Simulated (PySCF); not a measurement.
**Polarisability and C₆ of Cm²⁺ (curium, charge +2)**

[Rn] 5f8, high-spin 7F determinant. Calculation: PySCF 2.14, in ANO-RCC-VTZP (9s8p6d4f2g1h, 120 functions); scalar relativity by spin-free X2C-1e. Coupled (time-dependent) response in atomic units; α is the mean over directions. The basis has no added diffuse functions, which lowers α and C₆.

```
method  mean α (bohr³)         α xx, yy, zz  C₆ (like pair)  S(−4)
   UHF           12.63  13.69, 13.69, 10.49           80.76  779.8
```

S(−4) is the Cauchy moment in α(ω) = α(0) + S(−4) ω² + …

Spin-orbit coupling is absent.

α(iu) at UHF:

```
u (hartree)  α(iu) (bohr³)
          0          12.63
     0.0500          11.66
      0.100          10.71
      0.200          9.276
      0.300          8.319
      0.500          7.074
      0.750          5.929
       1.00          5.001
       1.50          3.640
       2.00          2.745
       3.00          1.708
       5.00         0.8389
```

A single London oscillator, α(iu) = α/(1 + u²/ω²), gives C₆ = (3/4) ω α². Matching the computed C₆ needs ω = 4 × 80.76 / (3 × 12.63²) = 0.675 hartree.

For an ion, C₆ is the dispersion term alone; charge-induced terms of lower order in 1/R come first.

The components differ because the open shell of this determinant is not spherical; for a pure term their mean is the scalar polarisability.

Spin-orbit coupling, absent here, splits the open shell strongly.

Time and hardware: the PySCF run behind this took 57 s of wall time on one thread of Arm Neoverse V1. The host was shared with other jobs, which can slow a run. Work shared with other runs, such as the integrals, isn't counted.
